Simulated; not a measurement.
Correlation energies from several functionals, in hartree. Species: Sb4+ [Kr] 4d10 5s1; Rn3+ [Hg] 6p3. Calculated with a radial shooting solver on a logarithmic mesh with Libxc functionals: non-relativistic Kohn-Sham, exchange-only B88, spin-polarised, spherical densities, point nucleus. Every spin shell is full or empty, so the densities are truly spherical. Functionals are evaluated on that one density, not self-consistently.

functional,Sb4+,Rn3+
PW92,-4.6708,-8.8237
VWN5,-4.6916,-8.8596
PZ,-4.6688,-8.8304
Chachiyo,-4.6118,-8.7296
PBE,-2.5905,-5.1942
PBEsol,-2.9279,-5.8109
P86,-2.9315,-5.8371
PW91,-2.8041,-5.5760
AM05,-4.3568,-8.3289
OP (B88),-2.3919,-4.4628
revTPSS,-2.6180,-5.2307
SCAN,-2.5736,-5.2219
r2SCAN,-2.5876,-5.2407

Timing: of two timed runs behind this, the shorter took 0.23 s of wall time and the longer 0.33 s, on one thread (processor not recorded).
